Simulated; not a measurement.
Reactions of C₂H₇AlZn (`[CH3][Zn][CH2][AlH2]`).

Isolated molecules relaxed with PBE0-D4/def2-TZVP; ΔE leaves out vibrations. CBS: MP2 limit from def2 TZ/QZ plus the TZ coupled-cluster correction, frozen cores. This one scheme is used for every species, atoms too. Functionals use def2-TZVPP. Open shells (•) are unrestricted, without spin–orbit coupling. Spin–orbit coupling would lower the free atoms: a little for Al, C. For Br, Ga outer-core shells are correlated without core-valence functions, so the limit isn't a true one: a few kJ/mol of doubt a bond, and 10 to 20 or more in all where bonds break to atoms. Scalar relativity is left out up to krypton. One conformer a species, not always the lowest.

| reaction | MP2/CBS(def2) (kJ/mol) | ωB97M-V (kJ/mol) |
| --- | --- | --- |
| `[CH3][Zn][CH2][AlH2]` + PH₃ → `[CH3][Zn][PH2]` + `[CH3][AlH2]` | -40 | -44 |
| `[CH3][Zn][CH2][AlH2]` + HBr → `[CH3][Zn][Br]` + `[CH3][AlH2]` | -152 | -154 |
| `[CH3][Zn][CH2][AlH2]` + HCl → `[CH3][Zn][CH2]Cl` + `[AlH3]` | 105 | 96 |
| `[CH3][Zn][CH2][AlH2]` + `[GaH3]` → `[AlH2][CH2][GaH2]` + `[CH3][ZnH]` | -4 | -5 |
| `[CH3][Zn][CH2][AlH2]` + `CNC` → `[CH3][Zn][N](C)C` + `[CH3][AlH2]` | 0 | 2 |
| `[CH3][Zn][CH2][AlH2]` + `[SiH3]N[SiH3]` → `[CH3][Zn][N]([SiH3])[SiH3]` + `[CH3][AlH2]` | -43 | -39 |
| `[CH3][Zn][CH2][AlH2]` + H₂ → `[CH3][ZnH]` + `[CH3][AlH2]` | 7 | -13 |
| `[CH3][Zn][CH2][AlH2]` → Al• + 2 C• + 7 H• + Zn (atom) | 3441 | 3417 |
| `[CH3][Zn][CH2][AlH2]` + `CBF` → `FBC[CH2][AlH2]` + `[CH3][ZnH]` | 88 | 77 |
| `[CH3][Zn][CH2][AlH2]` + H–F → `[CH3][Zn][CH2]F` + `[AlH3]` | 166 | 136 |

Task: Give the CCSD(T)/CBS values in the same order. (Best estimate.)

Result: the program gave: -42, -154, 100, -7, 2, -43, -3, 3412, 83, 151 kJ/mol.

Largest T1 diagnostic: 0.018, for Al•.

Wall-clock times of runs on species here (2 to 14 atoms): PBE0-D4/def2-TZVPP single point (21 runs), 0.05 to 7.5 s each on 2 to 4 threads, plus one NVIDIA H100 GPU for one of the runs; PBE0-D4/def2-TZVP vibrational analysis (18 runs), 0.15 s to 2.8 min each on 2 to 4 threads, plus one NVIDIA H100 GPU for 3 of the runs. They ran on various AMD EPYC, Arm Neoverse and Intel Xeon processors (where recorded). Some hosts and some GPUs were shared, so the times are rough. The program was a development build.
